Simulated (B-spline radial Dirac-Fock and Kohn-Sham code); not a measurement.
Core and valence levels of Sg⁹⁶⁺

System: Sg⁹⁶⁺, configuration [He] 2s2 2p6 (predicted ground configuration); nuclear rms radius 5.9666 fm (A = 269).

These are calculated numbers from a radial atomic solver; the model is Dirac-Fock (average of configuration) total-energy differences with a finite nucleus, the Breit interaction including its frequency dependence, and self-energy and vacuum-polarisation corrections. Electron correlation is not included. Energies are counted from the vacuum level.

All terms are in eV, carry their sign (relaxation lowers the binding energy) and add up to the binding energy; ⟨r⟩ is the mean radius of the orbital in the initial state.

```csv
subshell,−ε (Koopmans),relaxation,Gaunt,retardation,QED,binding energy,⟨r⟩ (bohr)
K (1s),177380.1,-34.11,-824.62,70.42,-432.62,176159.2,0.011
L1 (2s),43641.3,-3.92,-104.16,7.30,-82.16,43458.3,0.044
L2 (2p1/2),42796.5,-7.12,-179.59,11.29,-15.10,42606.0,0.035
L3 (2p3/2),34574.6,-3.13,-95.88,25.97,-13.73,34487.9,0.047
```

For the deepest level, K (1s), the Breit terms make up -0.428 % of the binding energy, QED -0.246 % and orbital relaxation -0.019 %.

Going to the tabulated ground configuration of the next ion removes an electron from L3 (2p3/2), computed at 34487.9 eV. NIST lists 34500 ± 400 eV as the ionisation energy of this species (theoretical), +12.12 eV from the computed value, within the stated uncertainty.
